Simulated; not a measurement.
The geometry has Td symmetry (within 0.05 Å) and had no frequency check at the DFT level, so a distortion to lower symmetry isn't ruled out.

Species: Ge6Si4H16 zinc-blende nanodot `[GeH2]1[SiH]2[GeH2][SiH]3[GeH2][SiH]1[GeH2][SiH]([GeH2]2)[GeH2]3` (charge 0, multiplicity 1).

Level of theory: PBE-D3(BJ)/def2-SVP. No frequencies were computed at this level.

Input:
```yaml
crystal:
  periodic: [false, false, false]
  atoms:
    - { symbol: Ge, position_ang: [-2.674851, -0.001208, 0.001621] }
    - { symbol: Si, position_ang: [-1.423933, -1.423418, -1.424897] }
    - { symbol: Ge, position_ang: [-0.000662, -2.67529, -0.000135] }
    - { symbol: Si, position_ang: [1.424241, -1.425263, 1.424476] }
    - { symbol: Ge, position_ang: [0.001531, 0.000902, 2.675273] }
    - { symbol: Si, position_ang: [-1.423813, 1.424556, 1.424587] }
    - { symbol: Ge, position_ang: [-0.000993, 2.675485, -0.001356] }
    - { symbol: Si, position_ang: [1.42577, 1.424662, -1.423457] }
    - { symbol: Ge, position_ang: [0.000412, 0.001743, -2.675021] }
    - { symbol: Ge, position_ang: [2.675741, -0.001393, 0.000028] }
    - { symbol: H, position_ang: [-3.661284, 0.814805, -0.81368] }
    - { symbol: H, position_ang: [-3.653055, -0.822157, 0.821997] }
    - { symbol: H, position_ang: [-2.271361, -2.270481, -2.273156] }
    - { symbol: H, position_ang: [0.816796, -3.659081, -0.817237] }
    - { symbol: H, position_ang: [-0.820289, -3.65616, 0.818323] }
    - { symbol: H, position_ang: [2.27139, -2.273286, 2.272057] }
    - { symbol: H, position_ang: [0.821621, 0.820163, 3.655128] }
    - { symbol: H, position_ang: [-0.815469, -0.815376, 3.660086] }
    - { symbol: H, position_ang: [-2.271255, 2.272138, 2.272315] }
    - { symbol: H, position_ang: [0.81337, 3.663292, 0.81393] }
    - { symbol: H, position_ang: [-0.822013, 3.652361, -0.823251] }
    - { symbol: H, position_ang: [2.274006, 2.27218, -2.270456] }
    - { symbol: H, position_ang: [0.816825, -0.815253, -3.659756] }
    - { symbol: H, position_ang: [-0.818812, 0.821686, -3.654999] }
    - { symbol: H, position_ang: [3.660115, 0.814992, 0.817489] }
    - { symbol: H, position_ang: [3.656072, -0.820401, -0.81971] }
basis:
  gaussian: { orbitals: def2-svp }
hamiltonian:
  xc: pbe
  dispersion: d3bj
relax:
  max_steps: 150
  f_tol: 0.02
scf:
  lower_state_search: light
```

Output:

```
Functional definition: PBE
3818 factors; their error is unknown
mean field evaluation 1: about -370758.7138 eV, gradient 5.1e1 eV
mean field evaluation 2: about -370758.7893 eV, gradient 5.7e1 eV
mean field evaluation 4: about -370762.7830 eV, gradient 4.4e0 eV
mean field evaluation 8: about -370762.8239 eV, gradient 1.3e-1 eV
mean field evaluation 16: about -370762.5207 eV, gradient 1.2e-4 eV
mean field -370762.52072758 eV, -13625.2713248758 hartree, gradient 1.2e-5 eV, S^2 0.000000; 0 other end points of the search recorded, 0 dependent functions left out
reference -370762.52079152 eV, -13625.2713272257 hartree; 132, 132 occupied and 212, 212 virtual orbitals, 3818 factors
relax step   1: F+E_penalty+E_count = -370763.83589356 eV  Δ(F+E_penalty+E_count) = +0.000e0 eV  max|allowed force component| = 6.676e-1 eV/Å  Δτ_max = 0.0000 Å  (30 SCF iters, accepted)
these checks for a lower state are left out or cut short: starts, cluster_reference, orbital_swaps, neighbouring_geometries, increment
3818 factors; their error is unknown
mean field -370762.94986751 eV, -13625.2870954774 hartree, gradient 1.4e-5 eV, S^2 0.000000; 0 other end points of the search recorded, 0 dependent functions left out
reference -370762.94993050 eV, -13625.2870977924 hartree; 132, 132 occupied and 212, 212 virtual orbitals, 3818 factors
relax step   2: F+E_penalty+E_count = -370764.23741981 eV  Δ(F+E_penalty+E_count) = -4.015e-1 eV  max|allowed force component| = 4.829e-1 eV/Å  Δτ_max = 0.1597 Å  (37 SCF iters, accepted)
these checks for a lower state are left out or cut short: starts, cluster_reference, orbital_swaps, neighbouring_geometries, increment
3818 factors; their error is unknown
mean field evaluation 32: about -370763.0087 eV, gradient 4.6e-4 eV
mean field -370763.00873295 eV, -13625.2892587424 hartree, gradient 7.9e-6 eV, S^2 0.000000; 0 other end points of the search recorded, 0 dependent functions left out
reference -370763.00879665 eV, -13625.2892610832 hartree; 132, 132 occupied and 212, 212 virtual orbitals, 3818 factors
relax step   3: F+E_penalty+E_count = -370764.32404265 eV  Δ(F+E_penalty+E_count) = -8.662e-2 eV  max|allowed force component| = 7.480e-1 eV/Å  Δτ_max = 0.1328 Å  (31 SCF iters, accepted)
these checks for a lower state are left out or cut short: starts, cluster_reference, orbital_swaps, neighbouring_geometries, increment
3818 factors; their error is unknown
mean field -370763.21089428 eV, -13625.2966880342 hartree, gradient 1.0e-5 eV, S^2 0.000000; 0 other end points of the search recorded, 0 dependent functions left out
reference -370763.21095737 eV, -13625.2966903527 hartree; 132, 132 occupied and 212, 212 virtual orbitals, 3818 factors
relax step   4: F+E_penalty+E_count = -370764.51004041 eV  Δ(F+E_penalty+E_count) = -1.860e-1 eV  max|allowed force component| = 5.040e-2 eV/Å  Δτ_max = 0.0392 Å  (31 SCF iters, accepted)
these checks for a lower state are left out or cut short: starts, cluster_reference, orbital_swaps, neighbouring_geometries, increment
3818 factors; their error is unknown
mean field -370763.22118659 eV, -13625.2970662695 hartree, gradient 1.1e-5 eV, S^2 0.000000; 0 other end points of the search recorded, 0 dependent functions left out
reference -370763.22124987 eV, -13625.2970685949 hartree; 132, 132 occupied and 212, 212 virtual orbitals, 3818 factors
relax step   5: F+E_penalty+E_count = -370764.51367234 eV  Δ(F+E_penalty+E_count) = -3.632e-3 eV  max|allowed force component| = 7.240e-3 eV/Å  Δτ_max = 0.0119 Å  (32 SCF iters, accepted)
3818 factors; their error is unknown
mean field evaluation 64: about -370763.2212 eV, gradient 2.5e-3 eV
mean field -370763.22118659 eV, -13625.2970662695 hartree, gradient 1.1e-5 eV, S^2 0.000000; 1 other end points of the search recorded, 0 dependent functions left out
reference -370763.22124987 eV, -13625.2970685950 hartree; 132, 132 occupied and 212, 212 virtual orbitals, 3818 factors
Total energy: -370764.51373562 eV, -13625.3445665705 hartree
Atom 0 at    -2.769897    -0.000962     0.001556 Å, force     0.007188     0.000135    -0.000132 eV/Å
Atom 1 at    -1.387887    -1.387603    -1.387826 Å, force    -0.000719    -0.000727    -0.000292 eV/Å
Atom 2 at    -0.000279    -2.770075     0.000110 Å, force     0.000046     0.007203     0.000005 eV/Å
Atom 3 at     1.388112    -1.388084     1.387751 Å, force     0.000773    -0.000389     0.000559 eV/Å
Atom 4 at     0.001521     0.000882     2.770213 Å, force    -0.000104    -0.000133    -0.007233 eV/Å
Atom 5 at    -1.387415     1.387946     1.388202 Å, force    -0.000604     0.000521     0.000616 eV/Å
Atom 6 at    -0.000887     2.770161    -0.001062 Å, force     0.000137    -0.007221     0.000088 eV/Å
Atom 7 at     1.388142     1.387930    -1.387820 Å, force     0.000132     0.000541    -0.001032 eV/Å
Atom 8 at    -0.000459     0.000743    -2.770072 Å, force     0.000085    -0.000001     0.007240 eV/Å
Atom 9 at     2.770331    -0.000655    -0.000601 Å, force    -0.007223     0.000049     0.000045 eV/Å
Atom 10 at    -3.688543     0.887595    -0.886325 Å, force    -0.002158     0.003083    -0.003194 eV/Å
Atom 11 at    -3.684383    -0.891487     0.891796 Å, force    -0.002327    -0.002931     0.003053 eV/Å
Atom 12 at    -2.260396    -2.259839    -2.260136 Å, force     0.001619     0.001640     0.001642 eV/Å
Atom 13 at     0.888835    -3.687259    -0.888735 Å, force     0.003052    -0.002181    -0.003162 eV/Å
Atom 14 at    -0.890070    -3.686044     0.889550 Å, force    -0.002946    -0.002272     0.003100 eV/Å
Atom 15 at     2.260505    -2.260572     2.259925 Å, force    -0.001648     0.001638    -0.001599 eV/Å
Atom 16 at     0.891873     0.890678     3.685288 Å, force     0.003040     0.003068     0.002258 eV/Å
Atom 17 at    -0.887105    -0.887526     3.688293 Å, force    -0.003070    -0.003110     0.002210 eV/Å
Atom 18 at    -2.259607     2.260333     2.260678 Å, force     0.001616    -0.001667    -0.001616 eV/Å
Atom 19 at     0.887025     3.689205     0.887040 Å, force     0.003216     0.002070     0.003199 eV/Å
Atom 20 at    -0.891362     3.684275    -0.891747 Å, force    -0.002942     0.002375    -0.002918 eV/Å
Atom 21 at     2.260491     2.260283    -2.260172 Å, force    -0.001664    -0.001637     0.001582 eV/Å
Atom 22 at     0.887956    -0.888255    -3.687780 Å, force     0.003137    -0.003131    -0.002168 eV/Å
Atom 23 at    -0.890241     0.890740    -3.685510 Å, force    -0.003062     0.002956    -0.002304 eV/Å
Atom 24 at     3.687937     0.888005     0.888262 Å, force     0.002162     0.003122     0.003103 eV/Å
Atom 25 at     3.685904    -0.890219    -0.890678 Å, force     0.002261    -0.002999    -0.003051 eV/Å
Dipole moment:     0.000200     0.000031     0.000064 e Å
```

Cost: roughly 6 core-minutes.
